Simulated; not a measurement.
# One molecule, several partners

Si₂H₆ (SMILES [SiH3][SiH3]) beside different partners, each pair relaxed from a docking trial to one local arrangement, named by its closest contact against the van der Waals radii; a more strongly bound one may exist. Pairs that react, share a proton or have a doubtful reference are left out. Counterpoise interaction energies from the frozen fragments; negative means bound. Gas-phase electronic energies, without zero-point energy, by CCSD(T) at an estimated basis limit (MP2 extrapolated from triple and quadruple zeta, plus CCSD(T) − MP2 in triple zeta); the program, def2-TZVPPD and QZVPPD, frozen cores, on PBE0-D4/def2-TZVP structures. Extrapolation: Hartree–Fock as exp(−7.88 √X), correlation as X^−2.97.

| partner | closest contact, atom of Si₂H₆ first (Å) | Hartree–Fock limit (kJ/mol) | interaction energy (kJ/mol) |
| --- | --- | --- | --- |
| HCl | H···H 1.98 | 5.4 | -6.2 |
| SiCl₄ (SMILES Cl[Si](Cl)(Cl)Cl) | Si···Cl 3.86 | 9.1 | -10.7 |
| N₂ | Si···N 3.68 | 2.3 | -3.1 |
| H₂S | Si···S 3.65 | 4.4 | -10.5 |
| H₂O | Si···O 3.10 | -2.6 | ? |
| CO | Si···O 3.62 | 1.6 | -3.0 |

**Question.** What is the interaction energy with H₂O? (To be estimated.)

**Answer.** The calculation gives: -13.1 kJ/mol. It counts from the two fragments frozen as in the pair.

T1 diagnostic: at most 0.019.

For scale, one of the runs: CCSD(T)/def2-TZVPPD, 450 basis functions (an equivalent command: `dft run in.yaml --threads 2 --backend cuda`). The run took 29 s on 2 CPU threads and a share of one NVIDIA H100 (shared host), with 2.1 GiB of host memory at its peak.
